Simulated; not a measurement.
Calculated with an electronic-structure code (gas phase, PBE0-D4/def2-TZVP geometries, no zero-point term in ΔE). CBS: MP2 limit from def2 TZ/QZ plus the TZ coupled-cluster correction, frozen cores. This one scheme is used for every species. Functionals use def2-TZVPP. B3LYP here is the variant with VWN-RPA as its local correlation; programs differ in this. One conformer a species, not always the lowest.

Reaction (ligand exchange at a B–N bond): `BN([SiH2][SiH3])[SiH2]Cl` + `OCO` → `BOCO` + `[SiH3][SiH2]N[SiH2]Cl`

```json
{"level": "PBE-D4", "ΔE (eV)": "-0.16"}
{"level": "B3LYP-D4", "ΔE (eV)": "-0.20"}
{"level": "PBE", "ΔE (eV)": "-0.21"}
{"level": "PBE0", "ΔE (eV)": "-0.20"}
{"level": "B3LYP", "ΔE (eV)": "-0.26"}
{"level": "HF/def2-TZVPP", "ΔE (eV)": "-0.28"}
{"level": "SCS-MP2/def2-TZVPP", "ΔE (eV)": "-0.17"}
{"level": "MP2/CBS(def2)", "ΔE (eV)": "-0.14"}
```

Task: What does CCSD(T)/CBS give? (Best estimate.)

Result: Computed: -0.16 eV. The listed levels differ from it by 0.00, -0.04, -0.05, -0.04, -0.10, -0.12, -0.01, 0.02 eV.

Largest T1 diagnostic among the species: 0.013.

In def2-TZVPP, CCSD(T) changes the Hartree–Fock value by +0.12 eV (the triples alone add +0.02 eV) and MP2 changes it by +0.14 eV. The D4 term adds +0.07 eV with B3LYP and +0.04 eV with PBE0; it sums over pairs of atoms, weighted by their polarisabilities, and B3LYP, whose exchange is more repulsive, gets the larger term.

CCSD(T)/CBS has its own doubt, a few kJ/mol and more with outer-core shells, so smaller differences from it don't rank the levels.

Wall times of runs on species here (7 to 15 atoms): PBE-D4/def2-TZVPP single point (4 runs), 1.1 to 5.5 s each on 2 to 4 threads, plus one NVIDIA H100 GPU for one of the runs; PBE0-D4/def2-TZVP vibrational analysis (2 runs), 2 to 6.3 min each on 2 to 4 threads. They ran on AMD EPYC 7R13 or Intel Xeon Platinum 8375C (where recorded). Some hosts and some GPUs were shared, and the program was a development build.
